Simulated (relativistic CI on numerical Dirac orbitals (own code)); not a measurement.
## Electric-dipole lines of No72+

Computed by Dirac-Coulomb-Breit CI, separate exchange-only KLI orbitals for each configuration, a model potential for QED, unscaled Slater integrals (own radial code, finite nucleus).

Configuration list (outside the closed core [Ar]): 3d¹⁰4s², 3d¹⁰4s4p, 3d¹⁰4p², 3d¹⁰4s4d, 3d¹⁰4s4f, 3d¹⁰4d², 3d¹⁰4p4d, 3d¹⁰4f², 3d¹⁰4p4f, 3d¹⁰4d4f, 3d¹⁰4s5s, 3d¹⁰4s5p, 3d¹⁰4s5d, 3d¹⁰4s5f, 3d¹⁰4s5g, 3d¹⁰4s6s, 3d¹⁰4s6p, 3d⁹4s²4p, 3d¹⁰4s6d, 3d¹⁰4s6f, 3d¹⁰4s7s, 3d⁹4s²4d, 3d⁹4s²4f, 3d⁹4s²5s, 3d⁹4s²5p, 3d⁹4s²5d. Double excitations out of closed p, d and f shells are left out; levels of such configurations are missing from the list, as are those of other unlisted configurations, and high levels can miss mixing partners. These lack a partner that the ground configuration has and come out too high: 3d⁹4s²4p, 3d⁹4s²4d, 3d⁹4s²4f, 3d⁹4s²5s, 3d⁹4s²5p.

| λ vac (nm) | Lower | Upper | A (s⁻¹) | E lower (Ry) | E upper (Ry) |
| --- | --- | --- | --- | --- | --- |
| 0.24783 | 3d¹⁰4s² ¹S0 [1] | 3d⁹4s²4f ¹P°1 [166] | 1.67e+15 | 0.000 | 367.700 |
| 0.26171 | 3d¹⁰4s² ¹S0 [1] | 3d⁹4s²4f ¹P°1 [160] | 1.28e+15 | 0.000 | 348.204 |
| 0.55142 | 3d¹⁰4s4p ³P°2 [5] | 3d¹⁰4s5d ³D3 [93] | 3.83e+13 | 53.321 | 218.580 |
| 0.58894 | 3d¹⁰4s4d ³D1 [9] | 3d¹⁰4s5f ³F°2 [95] | 6.44e+13 | 72.569 | 227.299 |
| 0.59124 | 3d¹⁰4s4d ³D2 [10] | 3d¹⁰4s5f ³F°3 [96] | 6.78e+13 | 73.211 | 227.340 |
| 0.61547 | 3d¹⁰4s4d ³D3 [11] | 3d¹⁰4s5f ³F°4 [97] | 7.78e+13 | 80.610 | 228.670 |
| 0.61930 | 3d¹⁰4s4d ¹D2 [12] | 3d¹⁰4s5f ¹F°3 [98] | 7.29e+13 | 81.599 | 228.744 |
| 0.68253 | 3d¹⁰4s4f ³F°2 [17] | 3d¹⁰4s5g ³G3 [99] | 1.28e+14 | 100.202 | 233.715 |
| 0.68280 | 3d¹⁰4s4f ³F°3 [18] | 3d¹⁰4s5g ³G4 [100] | 1.32e+14 | 100.369 | 233.828 |
| 0.69205 | 3d¹⁰4s4f ³F°4 [19] | 3d¹⁰4s5g ³G5 [101] | 1.38e+14 | 102.654 | 234.330 |
| 0.69375 | 3d¹⁰4s4f ¹F°3 [20] | 3d¹⁰4s5g ¹G4 [102] | 1.31e+14 | 103.247 | 234.601 |
| 1.4905 | 3d¹⁰4p4d ³F°2 [13] | 3d¹⁰4d² ³F2 [35] | 1.14e+13 | 84.853 | 145.991 |
| 1.5050 | 3d¹⁰4s4p ³P°1 [3] | 3d¹⁰4s4d ³D2 [10] | 1.51e+13 | 12.663 | 73.211 |
| 1.5062 | 3d¹⁰4p² ¹D2 [8] | 3d¹⁰4p4d ³F°3 [30] | 7.47e+12 | 67.439 | 127.939 |
| 1.5079 | 3d¹⁰4p² ³P0 [4] | 3d¹⁰4p4d ³D°1 [14] | 1.52e+13 | 26.537 | 86.971 |
| 1.5207 | 3d¹⁰4p4f ³G4 [26] | 3d¹⁰4d4f ³H°5 [58] | 9.99e+12 | 116.081 | 176.006 |
| 1.5347 | 3d¹⁰4p4d ³F°3 [16] | 3d¹⁰4d² ¹G4 [38] | 7.36e+12 | 94.156 | 153.534 |
| 1.5349 | 3d¹⁰4p4f ³G3 [23] | 3d¹⁰4d4f ³H°4 [52] | 1.08e+13 | 113.057 | 172.427 |
| 1.5440 | 3d¹⁰4p4d ³D°1 [14] | 3d¹⁰4d² ³F2 [35] | 1.12e+13 | 86.971 | 145.991 |
| 1.6327 | 3d¹⁰4s4p ³P°2 [5] | 3d¹⁰4p² ³P2 [21] | 9.10e+12 | 53.321 | 109.136 |
| 1.6492 | 3d¹⁰4s² ¹S0 [1] | 3d¹⁰4s4p ¹P°1 [6] | 1.24e+13 | 0.000 | 55.254 |
| 1.6636 | 3d¹⁰4s4p ³P°1 [3] | 3d¹⁰4p² ¹D2 [8] | 5.33e+12 | 12.663 | 67.439 |
| 1.6651 | 3d¹⁰4s4d ³D2 [10] | 3d¹⁰4p4d ³F°3 [30] | 1.27e+13 | 73.211 | 127.939 |
| 1.6692 | 3d¹⁰4s4f ³F°4 [19] | 3d¹⁰4p4f ³G5 [45] | 8.27e+12 | 102.654 | 157.247 |
| 1.6894 | 3d¹⁰4s4d ³D3 [11] | 3d¹⁰4p4d ³F°4 [31] | 8.96e+12 | 80.610 | 134.550 |
| 1.6912 | 3d¹⁰4s4p ¹P°1 [6] | 3d¹⁰4p² ³P2 [21] | 9.23e+12 | 55.254 | 109.136 |
| 3.3274 | 3d¹⁰4p² ³P2 [21] | 3d¹⁰4p4d ³D°3 [33] | 2.38e+12 | 109.136 | 136.523 |
| 3.3393 | 3d¹⁰4s4p ³P°2 [5] | 3d¹⁰4s4d ³D3 [11] | 1.38e+12 | 53.321 | 80.610 |
| 3.4109 | 3d¹⁰4p² ¹D2 [8] | 3d¹⁰4p4d ³F°3 [16] | 1.08e+12 | 67.439 | 94.156 |
| 3.5191 | 3d¹⁰4p4d ³D°3 [33] | 3d¹⁰4d² ³F4 [49] | 2.36e+12 | 136.523 | 162.418 |

Terms are leading LS components. Brackets give the number of a level in order of energy, since labels repeat. The list gives strong lines, with weight on those to low levels, without lines whose two gauges differ by over a factor of 2.5, among the lowest 174 of 202 levels, so that lines to higher ones, which can be the strongest, are missing. Levels whose partners in the same complex of configurations lie outside the list can be far off, and so can their lines. Rates are taken at the computed energies, electric ones in the length gauge.

At this charge energies of transitions that change n are usually good to better than 1 %, and those within a shell (Δn = 0) to a few per cent.

**Question.** From the table, what is the radiative lifetime of 3d¹⁰4d² ³F2?

**Answer.** The listed rates from this level add up to about 2.25e+13 s⁻¹, 99 % of its decay; with all channels τ = 4.41e-14 s.

LS names give the leading component of a level, which can be under half, so a name can repeat, a term be missing and a line seem to break the LS rules.

Timing: the run behind this took 1.7 s of wall time on one thread of Arm Neoverse V2. The host was shared with other jobs.
